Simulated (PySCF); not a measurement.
Species: C4H11As.
Numbering: `[CH3:1][AsH:2][CH:3]([CH3:4])[CH3:5]` (hydrogens: H6, H7, H8 on C1; H9 on As2; H10 on C3; H11, H12, H13 on C4; H14, H15, H16 on C5)

Geometry (GFN2-xTB, Å), atoms numbered from 1 in this order:
```
atom  x, y, z in Å
C1     2.4033   -0.3137    0.1948
As2    1.0284    0.9207    0.8879
C3    -0.5518    0.0697   -0.0069
C4    -0.9609   -1.1885    0.7482
C5    -1.7105    1.0568   -0.0778
H6     3.3893    0.1430    0.2713
H7     2.2149   -0.5738   -0.8458
H8     2.4125   -1.2271    0.7892
H9     1.2232    1.9264   -0.2228
H10   -0.2626   -0.2095   -1.0274
H11   -1.8132   -1.6734    0.2715
H12   -0.1390   -1.9049    0.7819
H13   -1.2396   -0.9374    1.7725
H14   -2.5714    0.6108   -0.5762
H15   -1.4167    1.9504   -0.6298
H16   -2.0134    1.3593    0.9254
```

The closed-shell SCF was solved with PySCF and density fitting under several settings on one GFN2-xTB geometry (grid level 2 and gas phase unless stated).

| settings | basis functions | SCF cycles | E (Eh) | HOMO (eV) | LUMO (eV) | dipole (D) |
| --- | --- | --- | --- | --- | --- | --- |
| PBE0/pcSseg-1 | 164 | 12 | -2394.1898 | -6.81 | 0.72 | 1.13 |
| CAM-B3LYP/def2-SVPD | 206 | 10 | -2394.5537 | -8.08 | 1.16 | 1.11 |
| PBE0/6-311G**, IEF-PCM cyclohexane | 182 | 12 | -2394.4514 | -6.76 | 0.74 | 1.34 |
| PW91/3-21G, IEF-PCM water | 80 | 12 | -2383.3759 | -5.49 | 0.51 | 1.57 |
| LDA/6-31G, damping 0.1 at the start, DIIS from the seventh cycle, fitting basis def2-qzvpp-jkfit | 85 | 20 | -2389.6997 | -5.53 | 0.08 | 1.51 |
| HF/aug-pcSseg-1, energy threshold 1e-11 Eh | 253 | 12 | -2391.7865 | -9.23 | 0.83 | 1.28 |

Estimate the rows for these settings: (1) HF/def2-SVPD, IEF-PCM chloroform, level shift 0.3 Eh; (2) HSE06/def2-SVPD, damping 0.1 at the start, DIIS from the seventh cycle.

| settings | basis functions | SCF cycles | E (Eh) | HOMO (eV) | LUMO (eV) | dipole (D) |
| --- | --- | --- | --- | --- | --- | --- |
| HF/def2-SVPD, IEF-PCM chloroform, level shift 0.3 Eh | 206 | 13 | -2391.6859 | -9.22 | 2.79 | 1.61 |
| HSE06/def2-SVPD, damping 0.1 at the start, DIIS from the seventh cycle | 206 | 15 | -2394.0697 | -6.39 | 0.04 | 1.15 |

Over all rows, what range does the HOMO–LUMO gap span?

From 5.61 eV (LDA/6-31G, damping 0.1 at the start, DIIS from the seventh cycle, fitting basis def2-qzvpp-jkfit) to 12.01 eV (HF/def2-SVPD, IEF-PCM chloroform, level shift 0.3 Eh). The functional of the narrowest has no exact exchange, that of the widest 100 % exact exchange.

And the dipole moment?

From 1.11 D (CAM-B3LYP/def2-SVPD) to 1.61 D (HF/def2-SVPD, IEF-PCM chloroform, level shift 0.3 Eh); the largest is 1.45 times the smallest, and the median is 1.31 D.

Cycle counts include a coarse-grid stage where the run had one. All basis functions are spherical, in the Pople sets too. Geometry: GFN2-xTB, one conformer.

Run times: 8 timed runs behind this (inputs of 16 atoms) needed 8.6 to 63 s of wall time each (median 24 s), on one thread of Arm Neoverse V1 or Intel Xeon 6975P-C. For example: TDDFT HF/def2-SVPD, 13 s; TDDFT LDA/6-31G, 17 s; PBE0/pcSseg-1 NMR shielding, 23 s; PBE0/6-311G** indirect spin-spin coupling, 33 s; TDDFT CAM-B3LYP/def2-SVPD, 39 s; TDDFT HSE06/def2-SVPD, 63 s. Each time covers all that its run computed. The hosts were shared, so the times are rough.
